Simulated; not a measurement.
One geometry of BCl2Ph (C6H5BCl2), several levels of theory.

```yaml
crystal:
  periodic: [false, false, false]
  atoms:
    - {symbol: B, position_ang: [1.224972, 2.050363, -0.012891]}
    - {symbol: Cl, position_ang: [2.065184, 2.632816, 1.430106]}
    - {symbol: Cl, position_ang: [1.331894, 3.052697, -1.465938]}
    - {symbol: C, position_ang: [0.428871, 0.718161, -0.004465]}
    - {symbol: C, position_ang: [0.348631, -0.077937, 1.166280]}
    - {symbol: C, position_ang: [-0.368746, -1.279964, 1.175645]}
    - {symbol: C, position_ang: [-1.023836, -1.713984, 0.010734]}
    - {symbol: C, position_ang: [-0.958831, -0.942117, -1.161668]}
    - {symbol: C, position_ang: [-0.240554, 0.259395, -1.167331]}
    - {symbol: H, position_ang: [0.861829, 0.261807, 2.078873]}
    - {symbol: H, position_ang: [-0.419458, -1.884158, 2.094282]}
    - {symbol: H, position_ang: [-1.588388, -2.659329, 0.016618]}
    - {symbol: H, position_ang: [-1.471853, -1.281619, -2.074391]}
    - {symbol: H, position_ang: [-0.189714, 0.863858, -2.085843]}
basis:
  gaussian: {orbitals: def2-TZVPD, initial_orbitals: start.molden}
hamiltonian: {xc: {name: wB97M-V}}
scf: {omitted_lower_state_checks: [starts]}
output: {orbitals: {seedname: orbitals}}
```

The file start.molden holds the orbitals of an earlier run on this structure, at another level or in another basis.

```sh
$ dft run in.yaml --threads 2 --pin off --events-out ev --progress --plain --max-ram 32768MiB --backend cuda --devices 0, --max-vram 18GiB
```

It prints (some lines left out):

```
Functional definition: wB97M-V
2024 factors; their error is unknown
614 factors; integrals over basis functions are off by at most 4.0e-5 eV
mean field evaluation 1: about -32026.7431 eV, gradient 1.7e1 eV
mean field evaluation 2: about -32026.9132 eV, gradient 2.5e-1 eV
mean field evaluation 4: about -32026.9187 eV, gradient 1.3e-3 eV
mean field -32026.91871101 eV, -1176.9675540044 hartree, gradient 1.7e-5 eV, S^2 0.000000; 0 other end points of the search recorded, 0 dependent functions left out
reference -32026.91880322 eV, -1176.9675573931 hartree; 40, 40 occupied and 356, 356 virtual orbitals, 2024 factors
Total energy: -32026.91880322 eV, -1176.9675573931 hartree
Checks for a lower state left out: starts
```

Hardware: 2 threads of AMD EPYC 7R13 on a shared host and a share (18 GiB) of an NVIDIA H100 80GB HBM3. Wall time 15 s, peak host memory 1 GiB.

First input, but with `gaussian: {orbitals: def2-SVP, initial_orbitals: start.molden}`, `hamiltonian: {xc: pbe0, dispersion: d4}` (abridged; 4.7 s, on the CPU threads alone):

```
Functional definition: PBE0
mean field -31998.34985560 eV, -1175.9176679326 hartree, gradient 2.3e-5 eV, S^2 0.000000
Total energy: -31998.76574566 eV, -1175.9329516106 hartree
Checks for a lower state left out: starts
```

As the first input, with `gaussian: {orbitals: def2-TZVP, initial_orbitals: start.molden}`, `hamiltonian: {xc: pbe0, dispersion: d4}` (abridged; 5.5 s):

```
Functional definition: PBE0
mean field -32014.03012797 eV, -1176.4939073139 hartree, gradient 2.6e-5 eV, S^2 0.000000
Total energy: -32014.44602524 eV, -1176.5091912567 hartree
Checks for a lower state left out: starts
```

First input, but with `hamiltonian: {xc: pbe0, dispersion: d4}` (abridged; 5.5 s):

```
Functional definition: PBE0
mean field -32014.07189215 eV, -1176.4954421191 hartree, gradient 2.6e-5 eV, S^2 0.000000
Total energy: -32014.48780989 eV, -1176.5107268141 hartree
Checks for a lower state left out: starts
```

As the first input, with `gaussian: {orbitals: def2-TZVP, initial_orbitals: start.molden}` (abridged; 9 s):

```
Functional definition: wB97M-V
mean field -32026.87965185 eV, -1176.9661186066 hartree, gradient 1.7e-5 eV, S^2 0.000000
Total energy: -32026.87970693 eV, -1176.9661206309 hartree
Checks for a lower state left out: starts
```

The first input with `gaussian: {orbitals: def2-TZVP, initial_orbitals: start.molden}`, `hamiltonian: {xc: pbe, dispersion: d4}`, `output: {forces: true, orbitals: {seedname: orbitals}}` (abridged; 3.6 s):

```
Functional definition: PBE
mean field -32011.28904251 eV, -1176.3931742813 hartree, gradient 1.1e-5 eV, S^2 0.000000
Total energy: -32011.77674113 eV, -1176.4110968749 hartree
Atom 0 force    -0.045131    -0.075320     0.000496 eV/Å
Atom 1 force    -0.051731    -0.028515    -0.101324 eV/Å
Atom 2 force    -0.000102    -0.058080     0.101908 eV/Å
Atom 3 force    -0.075139    -0.126180     0.000731 eV/Å
Atom 4 force    -0.019529    -0.030247    -0.005222 eV/Å
Atom 5 force     0.010279     0.037066    -0.035460 eV/Å
Atom 6 force     0.024499     0.041712    -0.000122 eV/Å
Atom 7 force     0.028215     0.026790     0.034947 eV/Å
Atom 8 force    -0.017188    -0.031560     0.005527 eV/Å
Atom 9 force    -0.151036    -0.108306    -0.253553 eV/Å
Atom 10 force     0.014535     0.171190    -0.260156 eV/Å
Atom 11 force     0.159392     0.267102    -0.001633 eV/Å
Atom 12 force     0.145398     0.096265     0.258447 eV/Å
Atom 13 force    -0.022462    -0.181917     0.255414 eV/Å
Dipole moment:    -0.260118    -0.435409     0.002736 e Å
Checks for a lower state left out: starts
```

The first input with `gaussian: {orbitals: 6-31G}`, `hamiltonian: {xc: {name: B3LYP}, dispersion: d4}` (abridged; 3.2 s, on the CPU threads alone):

```
Functional definition: B3LYP
mean field evaluation 16: about -32024.9593 eV, gradient 4.2e-5 eV
mean field -32024.95932063 eV, -1176.8955477359 hartree, gradient 5.3e-5 eV, S^2 0.000000
Total energy: -32025.74338837 eV, -1176.9243616942 hartree
Checks for a lower state left out: starts
```

Geometry: PBE-D4/def2-SVP.

B3LYP takes the VWN-RPA correlation.
